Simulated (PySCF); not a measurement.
Bonds (- single, = double, # triple, : aromatic): C1-C2, C2-C3, C2-C4, C2-Si5. C1 carries H6, H7, H8; C3 carries H9, H10, H11; C4 carries H12, H13, H14; Si5 carries H15, H16, H17.

[PySCF: σ from GIAO-KT2/pcSseg-2; geometry from PBE0-D3(BJ)/def2-SVP; a single conformation; equivalent nuclei averaged; no relativistic terms; isolated molecule]

Referencing at the same level of theory: $^{13}$C (σ = 182.28 ppm), $^{1}$H (σ = 31.18 ppm), $^{29}$Si (σ = 350.99 ppm) vs TMS.

| atoms | nucleus | count | δ (ppm) |
| --- | --- | --- | --- |
| C2 | $^{13}$C | 1 | 22.5 |
| H15/H16/H17 | $^{1}$H | 3 | 3.85 |
| C1/C3/C4 | $^{13}$C | 3 | ? |
| H6/H7/H8/H9/H10/H11/H12/H13/H14 | $^{1}$H | 9 | ? |
| Si5 | $^{29}$Si | 1 | -48.7 |

Q: Estimate the values marked ?.

A: 
- C1/C3/C4: 30.8 ppm, methyl carbon; aliphatic region, no heteroatom directly attached
- H6/H7/H8/H9/H10/H11/H12/H13/H14: 1.10 ppm, hydrogen on a methyl carbon

Shifts are as computed. Against solution values, carbons near 30 ppm lie about +3 ppm off and those near 130 ppm about -1 ppm. Of 1211 compounds with measured shifts, 218 miss one by over three times the rms of a fit or turn the order of signals round; such compounds aren't used in these exercises.

The KT2/pcSseg-2 NMR shielding run behind this (17 atoms in its input) took 1.9 min of wall time on one thread (processor not recorded).
